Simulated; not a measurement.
Reaction (cleavage of the Al–Si bond): `[AlH2][SiH2]P` + `C1N[SiH2]1` → `[AlH2][N]1C[SiH2]1` + `[SiH3]P`

Gas-phase electronic energies from the program, PBE0-D4/def2-TZVP geometries. CBS: MP2 limit from def2 TZ/QZ plus the TZ coupled-cluster correction, frozen cores. This one scheme is used for every species. Functionals use def2-TZVPP. Each species was taken in one conformer, which may not be the lowest.

| level | ΔE (eV) |
| --- | --- |
| BLYP-D4 | -1.17 |
| PBE | -0.96 |
| r2SCANh | -1.13 |
| HF/def2-TZVPP | -1.29 |

Question: What does CCSD(T)/CBS give? (Estimate.)

Answer: The calculation gave: -1.17 eV. The listed levels differ from it by 0.00, 0.21, 0.04, -0.12 eV.

Largest T1 diagnostic among the species: 0.014.

From PBE to PBE0 (25 % exact exchange), in def2-TZVPP and without D4, ΔE moves by −0.04 eV. At CCSD(T), def2-SVP lies −0.09 eV from the extrapolated value and def2-TZVPP −0.02 eV. Leaving LDA and LC-ωPBE aside and taking each functional with its dispersion term where it has one, the values, not all of them listed here, spread over 0.27 eV, from BHLYP-D4 to PBE-D4. LDA lies −0.06 eV from PBE without D4.

CCSD(T)/CBS has its own doubt, a few kJ/mol and more with outer-core shells, so smaller differences from it don't rank the levels.

Wall times of runs on species here (7 to 10 atoms): CCSD(T)/def2-SVP single point (4 runs), 1.1 to 2.4 s each; PBE0-D4/def2-TZVP vibrational analysis (4 runs), 72 s to 2 min each. They ran on 2 threads of various Arm Neoverse and Intel Xeon processors (where recorded). Some hosts were shared with other jobs. The program was a development build.
